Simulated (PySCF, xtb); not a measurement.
Al(F)2(vinyl) (C2H3AlF2), SMILES [F][Al]([CH]=C)[F]. The values are those of a single conformer.

Harmonic wavenumbers (cm⁻¹) from GFN2-xTB (xtb) at its own minimum, in rising order: 88, 103, 177, 224, 289, 453, 549, 771, 838, 925, 970, 1028, 1217, 1392, 1624, 2989, 3048, 3077.

Task: What does B3LYP-D3(BJ)/def2-SVP (PySCF) give at its own minimum? (Estimate from the structure and the level; the computed values follow.)

Result: 85, 106, 239, 253, 323, 479, 603, 844, 945, 1003, 1013, 1056, 1268, 1420, 1645, 3104, 3131, 3194. Paired by order, the mean absolute difference is 53 cm⁻¹ and the zero-point energies are 28.2 and 29.6 kcal/mol.
